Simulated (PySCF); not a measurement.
Isomers of C5H10OSi, one GFN2-xTB conformer each. Single-point energies are computed at PBE0/pcSseg-1 (PySCF, gas phase, no added dispersion term), electronic only.

```json
{"SMILES": "CC#CC[SiH2]OC", "GFN2-xTB relative energy (kJ/mol)": "0.0"}
{"SMILES": "C=CO/C([SiH3])=C/C", "GFN2-xTB relative energy (kJ/mol)": "105.9"}
{"SMILES": "C=CCO[C@@H]1C[SiH2]1", "GFN2-xTB relative energy (kJ/mol)": "214.4"}
{"SMILES": "C=C/C=C\\[SiH2]OC", "GFN2-xTB relative energy (kJ/mol)": "9.5"}
```

Conformers: `[CH3:1][C:2]#[C:3][CH2:4][SiH2:5][O:6][CH3:7]` with C3–C4–Si5–O6 180°, C4–Si5–O6–C7 180°; `[CH2:1]=[CH:2][O:3]/[C:4]([SiH3:5])=[CH:6]/[CH3:7]` with C1–C2–O3–C4 162°, C2–O3–C4–Si5 154°; `[CH2:1]=[CH:2][CH2:3][O:4][C@@H:5]1[CH2:6][SiH2:7]1` with C1–C2–C3–O4 -133°, C2–C3–O4–C5 68°, C3–O4–C5–C6 158°; `[CH2:1]=[CH:2]/[CH:3]=[CH:4]\[SiH2:5][O:6][CH3:7]` with C1–C2–C3–C4 -178°, C3–C4–Si5–O6 39°, C4–Si5–O6–C7 53°.

What does PBE0/pcSseg-1 give for the same structures?

| SMILES | PBE0/pcSseg-1 E (Eh) | PBE0/pcSseg-1 (kJ/mol) | GFN2-xTB (kJ/mol) | point group |
| --- | --- | --- | --- | --- |
| C=C/C=C\[SiH2]OC | -560.75752 | 0.0 | 9.5 | C1 |
| CC#CC[SiH2]OC | -560.74373 | 36.2 | 0.0 | Cs |
| C=CO/C([SiH3])=C/C | -560.71077 | 122.7 | 105.9 | C1 |
| C=CCO[C@@H]1C[SiH2]1 | -560.68765 | 183.4 | 214.4 | C1 |

GFN2-xTB puts CC#CC[SiH2]OC lowest instead; measured from each level's own lowest isomer, the values differ by up to 36.2 kJ/mol (CC#CC[SiH2]OC: 0.0 against 36.2). As drawn, the lowest has an Si–O bond, which the highest lacks; the highest has a three-membered ring, which the lowest lacks.

Which frontier levels, dipoles and rotational constants go with these structures?

| SMILES | HOMO (eV, PBE0/pcSseg-1) | LUMO (eV) | dipole (D) | A, B, C (MHz) |
| --- | --- | --- | --- | --- |
| C=C/C=C\[SiH2]OC | -6.99 | -1.35 | 1.63 | 3094, 1389, 1084 |
| CC#CC[SiH2]OC | -6.89 | 0.76 | 0.96 | 11204, 697.9, 670.2 |
| C=CO/C([SiH3])=C/C | -6.37 | -0.17 | 1.57 | 3074, 1340, 960.6 |
| C=CCO[C@@H]1C[SiH2]1 | -6.38 | 0.13 | 1.11 | 4300, 1173, 1063 |

Time and hardware: 4 timed runs behind this (PBE0/pcSseg-1 NMR shielding; inputs of 17 atoms) needed 24 to 54 s of wall time each, on one thread of Arm Neoverse N1 or Arm Neoverse V1 (where recorded). Some hosts were shared with other jobs, which can slow a run.
